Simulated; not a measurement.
`C[B](F)[AlH2]` + `C[SeH]` → `C[Se]B(C)F` + `[AlH3]` at 298.15 K and 1 bar (cleavage of the B–Al bond).

Calculated with an electronic-structure code (gas phase, PBE0-D4/def2-TZVP geometries, no zero-point term in ΔE). CCSD(T)/CBS adds triple-zeta CCSD(T) − MP2 to the extrapolated MP2 energy (def2 sets, frozen cores). This one scheme is used for every species. For Se outer-core shells are correlated without core-valence functions, which leaves a few kJ/mol of doubt a bond. Scalar relativity is left out up to krypton. Each species was taken in one conformer, which may not be the lowest.

| species | CCSD(T)/CBS energy (Eh) | H − E (kJ/mol) | S (J/(mol·K)) |
| --- | --- | --- | --- |
| `C[B](F)[AlH2]` | -407.68475 | 166.1 | 345.2 |
| `C[SeH]` | -2441.15625 | 129.5 | 267.5 |
| `C[Se]B(C)F` | -2605.10413 | 236.2 | 369.8 |
| `[AlH3]` | -243.78045 | 58.9 | 207.5 |

H − E and S are ideal-gas, rigid-rotor, harmonic terms from PBE0-D4/def2-TZVP, for one conformer and one mirror image of each species. 1 Eh = 2625.50 kJ/mol, R = 8.31446 J/(mol·K).

Question: By hand: ΔE, ΔH, ΔS and ΔG.

Answer: ΔE = (-2605.10413) + (-243.78045) − (-407.68475) − (-2441.15625) = -0.04358 Eh = -114.4 kJ/mol. Δ(H − E) = 236.2 + 58.9 − 166.1 − 129.5 = -0.5, so ΔH = -114.9 kJ/mol. ΔS = 369.8 + 207.5 − 345.2 − 267.5 = -35.4 J/(mol·K). ΔG = -114.9 − 298.15 × (-35.4)/1000 = -104.3 kJ/mol.

Question: By hand: the equilibrium constant, and the temperature at which ΔG would vanish if ΔH and ΔS stayed fixed.

Answer: log₁₀ K = −ΔG/(RT ln 10) = 18.3. ΔG = 0 at ΔH/ΔS = 3246 K, far beyond where these terms or the molecules hold.

ΔH outweighs TΔS. A doubt of 5 kJ/mol in ΔE shifts log₁₀ K by 0.9 here. Other conformers and mirror images would add mixing entropy, several J/(mol·K) or more a flexible species. Modes under 60 cm⁻¹, often nearly free rotors, make the harmonic entropy too high. These are equilibria of isolated gas molecules and say nothing of rates. Largest T1 diagnostic: 0.013 (customary marks: 0.02 for closed shells, 0.045 for open ones).

Wall-clock times of runs on species here (4 to 11 atoms): PBE0-D4/def2-TZVP relaxation (4 runs), 1.1 s to 2.2 min each; PBE0-D4/def2-TZVP vibrational analysis (4 runs), 6 s to 5.4 min each. They ran on 2 to 4 threads of Arm Neoverse V1 (where recorded). Some hosts were shared, so the times are rough. The program was a development build.
